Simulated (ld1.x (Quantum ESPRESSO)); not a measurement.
# Building the RRKJ potential for Fe (LDA (PZ), scalar-relativistic).

ld1.x (Quantum ESPRESSO) 7.5 input, shortened:

```
&input
   title='Fe', zed=26., rel=1, dft='PZ', iswitch=3,
   config='[Ar] 3d6 4s1 4p1'
 /
 &inputp
   pseudotype=2, tm=.false., rho0=0.02, lloc=1,
   nlcc=.true.
 /
3
3S  1  0   2.00   0.00  0.90  0.90  0.0
3D  3  2   6.00   0.00  1.40  1.40  0.0
3P  2  1   6.00   0.00  0.80  0.80  0.0
 &test
   configts(1)='3s2 3p6 3d6 4s1 4p1'
 /
```

Occupied shells without a wave of their own: 4p, 4s. They enter only through the test configuration that unscreens the potential, and ld1.x also counts them in the model core charge.

What the tests gave:

| Quantity | Value |
| --- | --- |
| Cutoffs needed | 180 Ry and 260 Ry (the cutoffs (Ry, on a coarse ladder) from which the occupation-weighted sum of valence levels, in a spherical-Bessel basis at the reference potential, stays within 10 and 1 mRy of its value at 400 Ry) |
| Ghost test | no extra level below or beside the all-electron valence levels (s, d, p, f tested) (spherical-Bessel basis up to 400 Ry, 20 bohr box) |
| Largest excitation error | -1225 meV (all-electron minus pseudo) for 3s2 3p6 3d4 4s0 4p0, out of 7 test configurations |

ld1.x takes every shell without a wave as core, so the model core holds the 4p, 4s electrons as well and exchange and correlation see them twice. This cancels in the reference configuration, but the file is broken for other ones, and its errors say nothing about a proper core correction.

Generation and tests took about 1.8 s on one core of a shared server CPU.
